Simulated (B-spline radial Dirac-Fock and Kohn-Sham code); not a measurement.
# Relativistic shifts of the levels of Pu³⁴⁺

System: the Pu³⁴⁺ ion, [Kr] 4d10 4f14.

Both columns are ΔSCF binding energies of the configuration average from a radial finite-basis atomic code: non-relativistic Hartree-Fock with a point nucleus, and Dirac-Fock with a finite nucleus and the Coulomb interaction alone, averaged over the two j levels with weights 2j+1.

| shell | Hartree-Fock (eV) | Dirac-Fock (eV) | shift (eV) | shift (%) |
| --- | --- | --- | --- | --- |
| 1s | 106731.7 | 123690.9 | +16959.14 | +15.89 |
| 2s | 19595.2 | 24316.0 | +4720.80 | +24.09 |
| 2p | 18983.2 | 20631.7 | +1648.46 | +8.68 |
| 3s | 5782.9 | 7022.5 | +1239.58 | +21.44 |
| 3p | 5483.6 | 5975.1 | +491.46 | +8.96 |
| 3d | 4932.1 | 4925.9 | -6.11 | -0.12 |
| 4s | 2223.3 | 2584.9 | +361.63 | +16.27 |
| 4p | 2082.4 | 2229.4 | +146.96 | +7.06 |
| 4d | 1822.4 | 1831.3 | +8.88 | +0.49 |
| 4f | 1463.0 | 1440.8 | -22.23 | -1.52 |

Relativity binds 1s, 2s, 2p, 3s, 3p, 4s, 4p, 4d more strongly, among those listed most of all 2s in relative terms, and 3d, 4f more weakly, because the contracted s and p shells screen the nucleus better.

Values without a named source are computed, but for edge energies of neutral atoms, which are taken from tables.
